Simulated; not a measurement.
# Which is lower?

Two relaxed structures of CH4BFSi, closed shell (PBE0-D4/def2-TZVP; forces vanish, vibrations not checked).

A:

F1  (-1.086, 1.896, 0.773)
B2  (0.081, -1.202, 0.633)
C3  (0.366, -0.260, -0.507)
Si4  (-0.235, 1.332, -0.432)
H5  (-0.098, 2.436, -1.403)
H6  (0.941, -0.536, -1.388)
H7  (-0.561, -0.834, 1.578)
H8  (0.486, -2.330, 0.619)
(Å)

B:

F1  (-0.919, 1.737, 0.568)
B2  (-0.204, 1.334, -0.492)
C3  (0.333, -0.085, -0.559)
Si4  (0.057, -1.222, 0.689)
H5  (-0.030, 2.157, -1.349)
H6  (0.912, -0.396, -1.424)
H7  (-0.714, -0.911, 1.910)
H8  (0.565, -2.613, 0.657)
(Å)

Program: an electronic-structure code. Basis: def2-TZVPP. Cores are frozen in the correlated methods. B3LYP uses VWN-RPA correlation.

(1) Which structure is lower at CCSD(T), and by how much? (To be estimated.)

T1 diagnostic: at most 0.015.

Answers

(1) The calculation gives: B, by 16.9 kJ/mol (electronic energy, against the other). By their contacts, A is CH₄BFSi ([BH2][CH][SiH][F]) and B is CH₄BFSi ([F][BH][CH][SiH2]).

All methods give the same order:

| method | E(B) − E(A) (kJ/mol) |
| --- | --- |
| PBE-D4 | -17.5 |
| r2SCAN-D4 | -13.2 |
| PBE0-D4 | -16.3 |
| B3LYP-D4 | -15.0 |
| wB97M-V | -12.0 |
| HF | -13.8 |
| MP2 | -11.1 |
| CCSD | -15.6 |
| CCSD(T) | -16.9 |

Labels in which every atom is bracketed show which atoms are joined, not bond orders.

For scale, one of the runs: CCSD(T)/def2-TZVPP, 191 basis functions, launched by `dft run in.yaml --threads 2 --pin off --events-out ev --progress --plain --max-ram 4352MiB`. Hardware: 2 CPU threads of an Arm Neoverse V2, shared host. Wall time 52 s; peak host memory 2.1 GiB.
